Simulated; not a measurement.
Consider the ligand exchange at the Si–C bond: `C#CC[SiH](F)Cl` + `[NH2][GeH3]` → `F[SiH](Cl)[NH][GeH3]` + `C#CC`.

Gas-phase electronic energies from the program, PBE0-D4/def2-TZVP geometries. CCSD(T)/CBS adds triple-zeta CCSD(T) − MP2 to the extrapolated MP2 energy (def2 sets, frozen cores). This one scheme is used for every species. Functionals use def2-TZVPP. B3LYP here is the variant with VWN-RPA as its local correlation; programs differ in this. For Ge outer-core shells are correlated without core-valence functions, which leaves a few kJ/mol of doubt a bond. Scalar relativity is left out up to krypton. One conformer a species, not always the lowest.

`C#CC[SiH](F)Cl`:

```xyz
10

C    -1.709   -1.314    0.995
C    -1.109   -0.340    0.632
C    -0.337    0.787    0.158
Si    1.163    0.191   -0.784
F     1.885    1.466   -1.409
Cl    2.472   -0.719    0.482
H    -2.251   -2.167    1.328
H    -0.006    1.419    0.989
H    -0.932    1.415   -0.514
H     0.824   -0.737   -1.877
```

`[NH2][GeH3]`:

Cartesian coordinates in Å:
```
N -0.515 -1.007 0.265
Ge 0.175 0.671 -0.059
H -0.818 -1.489 -0.571
H 0.119 -1.616 0.764
H 0.537 1.274 1.307
H 1.434 0.685 -0.959
H -0.932 1.484 -0.746
```

`F[SiH](Cl)[NH][GeH3]`:

```xyz
10

F     0.918   -0.169    2.384
Si    0.302   -0.951    1.140
Cl   -0.887   -2.405    1.945
N    -0.619    0.027    0.121
Ge   -0.015    1.026   -1.313
H     1.437   -1.540    0.412
H    -1.586    0.176    0.373
H     1.442    0.606   -1.534
H    -0.111    2.525   -0.988
H    -0.882    0.703   -2.540
```

`C#CC`:

Cartesian coordinates in Å:
```
C -1.491 0.251 0.777
C -0.439 0.074 0.229
C 0.833 -0.140 -0.434
H -2.425 0.408 1.263
H 0.684 -0.434 -1.475
H 1.436 0.770 -0.422
H 1.402 -0.930 0.063
```

Is it downhill or uphill in electronic energy at CCSD(T)/CBS, and by how much? (Best estimate.)

The program gave: Downhill: ΔE = -84.5 kJ/mol.

What do these levels give: B3LYP-D4, ωB97M-V, r2SCAN, CCSD(T)/def2-TZVPP, MP2/CBS(def2), CCSD/CBS(def2)? (An estimate is asked.)

Computed: B3LYP-D4 -83.9, ωB97M-V -83.2, r2SCAN -81.6, CCSD(T)/def2-TZVPP -84.5, MP2/CBS(def2) -84.2, CCSD/CBS(def2) -86.1 kJ/mol.

Largest T1 diagnostic among the species: 0.011.

From PBE to PBE0 (25 % exact exchange), in def2-TZVPP and without D4, ΔE moves by −4.3 kJ/mol. In def2-TZVPP, CCSD(T) changes the Hartree–Fock value by +10.6 kJ/mol (the triples alone add +1.6 kJ/mol) and MP2 changes it by +10.9 kJ/mol.

Wall times of runs on species here (7 to 10 atoms): PBE0-D4/def2-TZVPP single point (4 runs), 0.75 to 13 s each; B3LYP-D4/def2-TZVPP single point (4 runs), 0.95 to 9.5 s each; B97M-V/def2-TZVPP single point (2 runs), 2.2 to 4.7 s each; PBE0-D4/def2-TZVP relaxation (4 runs), 4.9 to 76 s each; PBE0-D4/def2-TZVP vibrational analysis (2 runs), 21 to 38 s each; CCSD(T)/def2-TZVPP single point (4 runs), 7 s to 6.2 min each. They ran on 2 to 4 threads of AMD EPYC 9R45 or Arm Neoverse V1 (where recorded). Some hosts were shared, so the times are rough. The program was a development build.
